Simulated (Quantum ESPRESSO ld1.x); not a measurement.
The numbers below are computed, except where a source is named.
Species: Fe VIII. Configuration: [Ar] 4s1 (not the ground configuration). Code: ld1.x of Quantum ESPRESSO 7.5. Model: Dirac Kohn-Sham, PBE, spin-unpolarised, spherical densities, point nucleus.

Unscreened Slater integrals over Kohn-Sham orbitals (hartree). Large and small components are both included. Empty in this configuration: 3d3/2.

integral,value
"F0(4s1/2,4s1/2)",0.53056
"F0(4s1/2,3p3/2)",0.66032
"G1(4s1/2,3p3/2)",0.061562
"F0(4s1/2,3p1/2)",0.66120
"G1(4s1/2,3p1/2)",0.061439
"F0(4s1/2,3s1/2)",0.66219
"G0(4s1/2,3s1/2)",0.045729
"F0(4s1/2,3d3/2)",0.66136
"G2(4s1/2,3d3/2)",0.067431
"F0(3p3/2,3p3/2)",1.1761
"F2(3p3/2,3p3/2)",0.59634
"F0(3p3/2,3p1/2)",1.1809
"G2(3p3/2,3p1/2)",0.59817
"F0(3p3/2,3s1/2)",1.1864
"G1(3p3/2,3s1/2)",0.78896
"F0(3p3/2,3d3/2)",1.1806
"F2(3p3/2,3d3/2)",0.57974
"G1(3p3/2,3d3/2)",0.68809
"G3(3p3/2,3d3/2)",0.43612
"F0(3p1/2,3p1/2)",1.1858
"F0(3p1/2,3s1/2)",1.1913
"G1(3p1/2,3s1/2)",0.79082
"F0(3p1/2,3d3/2)",1.1857
"G1(3p1/2,3d3/2)",0.69457
"F0(3s1/2,3s1/2)",1.1983
"F0(3s1/2,3d3/2)",1.1925
"G2(3s1/2,3d3/2)",0.53491
"F0(3d3/2,3d3/2)",1.1988
"F2(3d3/2,3d3/2)",0.59584

Time and hardware: the calculation behind this took 0.66 s on one thread (processor not recorded).
